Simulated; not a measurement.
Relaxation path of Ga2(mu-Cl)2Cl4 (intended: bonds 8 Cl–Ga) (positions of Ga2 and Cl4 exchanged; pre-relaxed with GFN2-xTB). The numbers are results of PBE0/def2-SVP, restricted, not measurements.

```xyz
8

Ga    -0.4070    -0.4143    -1.2095
Ga     0.6938     2.3848     0.8848
Cl    -1.4393     1.0647     0.1899
Cl     0.2403    -1.3666     1.8412
Cl    -0.8449     0.1315    -3.1931
Cl     1.6123     0.4850    -0.6403
Cl     0.8386     0.1932     2.9585
Cl    -0.6939    -2.4782    -0.8317
```
Charge 0, spin multiplicity 1.

Energy above the end point at the optimiser's evaluations (trial steps that it rejected included):

| evaluation | kcal/mol |
|---|---|
| 1 | 6.93 |
| 2 | 3.70 |
| 4 | 2.72 |
| 5 | 2.42 |
| 6 | 2.00 |
| 7 | 0.81 |
| 9 | 0.73 |
| 10 | 0.06 |
| 11 | 0.02 |
| 12 | 0.00 |
| 14 | 0.00 |
| 15 | 0.00 |

Distances along the way (Å):

```
evaluation  Cl4–Cl8  Ga1–Cl4  Ga2–Cl7  Ga2–Cl8
----------  -------  -------  -------  -------
1              3.04     3.26     3.02     5.34
3              3.21     3.65     3.27     5.13
6              2.82     3.45     3.46     4.83
9              2.74     3.73     3.48     4.17
12             2.81     3.72     3.50     4.35
15             2.82     3.72     3.50     4.36
```

Outcome: it ends as a complex of Cl4Ga2 + Cl2 (closest contact Cl4···Cl8 2.8 Å); minimum (Cs). Another start of this set ends 88.9 kcal/mol lower at this level (the intended structure, bonds 8 Cl–Ga; D2h).
